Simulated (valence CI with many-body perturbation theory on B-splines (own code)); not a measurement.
Db⁸⁹⁺: what each term of the Hamiltonian does

Calculated by configuration interaction combined with many-body perturbation theory (CI+MBPT): six valence electrons over a frozen Dirac-Fock core [Ne], radial functions for each j: 9 s, 9 p, 8 d, 6 f, 3 g, 1 h, with the one-electron correlation potential Σ1, the two-electron term Σ2, the three-electron term Σ3, Breit, model QED; selected CI, second order for the rest, scaled by the run's own slope (own B-spline code, finite nucleus).

The last digits are not significant, and no measured levels were compared; by estimate large intervals hold to a few tenths of a per cent, small ones and those within an open d or f shell to about a per cent. Among the levels kept, up to 1500 cm⁻¹ of a level comes from second order outside the variational space, and about a tenth of that is noise between levels of different J, which matters for small intervals.

Each rung adds one term. CI alone is the Dirac-Coulomb CI over the frozen core; QED comes last and gives the full result, which names the levels. Energies are above (3s^2 3p1/2^2 3p3/2^2) J=2 on the same rung, in Ry.

Levels are named by their leading jj configuration (3d3/2^4 stands for four electrons in 3d with j = 3/2), which in mixed levels can hold well under half, so a name can repeat and another be missing.

```csv
Level,CI alone
(3s^2 3p1/2^2 3p3/2^2) J=0,2.18
(3s^2 3p1/2^2 3p3/2 3d3/2) J=2,27.79
(3s^2 3p1/2^2 3p3/2 3d3/2) J=3,28.92
(3s^2 3p1/2^2 3p3/2 3d3/2) J=1,28.84
(3s^2 3p1/2^2 3p3/2 3d3/2) J=0,28.73
(3s^2 3p1/2^2 3d3/2^2) J=2,56.79
(3s^2 3p1/2^2 3p3/2 3d5/2) J=4,58.25
(3s^2 3p1/2^2 3p3/2 3d5/2) J=2,59.27
(3s^2 3p1/2^2 3d3/2^2) J=0,59.58
(3s^2 3p1/2^2 3p3/2 3d5/2) J=3,61.29
(3s^2 3p1/2^2 3p3/2 3d5/2) J=1,62.51
(3s^2 3p1/2^2 3d3/2 3d5/2) J=3,87.92
(3s^2 3p1/2^2 3d3/2 3d5/2) J=2,89.12
(3s^2 3p1/2^2 3d3/2 3d5/2) J=4,89.74
(3s^2 3p1/2^2 3d3/2 3d5/2) J=1,89.65
(3s^2 3p1/2^2 3d5/2^2) J=4,120.02
```

Question: What do these energies become with core correlation, Breit and QED?

Answer: (3s^2 3p1/2^2 3p3/2^2) J=0 2.31 (+0.129); (3s^2 3p1/2^2 3p3/2 3d3/2) J=2 27.36 (-0.431); (3s^2 3p1/2^2 3p3/2 3d3/2) J=3 28.37 (-0.552); (3s^2 3p1/2^2 3p3/2 3d3/2) J=1 28.43 (-0.404); (3s^2 3p1/2^2 3p3/2 3d3/2) J=0 28.48 (-0.250); (3s^2 3p1/2^2 3d3/2^2) J=2 55.93 (-0.857); (3s^2 3p1/2^2 3p3/2 3d5/2) J=4 57.23 (-1.019); (3s^2 3p1/2^2 3p3/2 3d5/2) J=2 58.33 (-0.939); (3s^2 3p1/2^2 3d3/2^2) J=0 58.98 (-0.604); (3s^2 3p1/2^2 3p3/2 3d5/2) J=3 60.26 (-1.028); (3s^2 3p1/2^2 3p3/2 3d5/2) J=1 61.67 (-0.840); (3s^2 3p1/2^2 3d3/2 3d5/2) J=3 86.51 (-1.410); (3s^2 3p1/2^2 3d3/2 3d5/2) J=2 87.75 (-1.371); (3s^2 3p1/2^2 3d3/2 3d5/2) J=4 88.13 (-1.616); (3s^2 3p1/2^2 3d3/2 3d5/2) J=1 88.49 (-1.159); (3s^2 3p1/2^2 3d5/2^2) J=4 118.02 (-2.007).

Question: How does the ionisation energy move along the ladder, and which term matters most?

Answer: CI alone 13715, + Σ1 13716, + Σ2 13716, + Σ3 13715, + Breit 13699, + QED 13695 eV. The largest step is Breit, -16 eV. NIST lists 13700 ± 300 eV (theoretical).

Cost: the run behind this took 5.5 min of wall time on one thread of Intel Xeon at 2.3 GHz. The host was shared, so the time is rough.
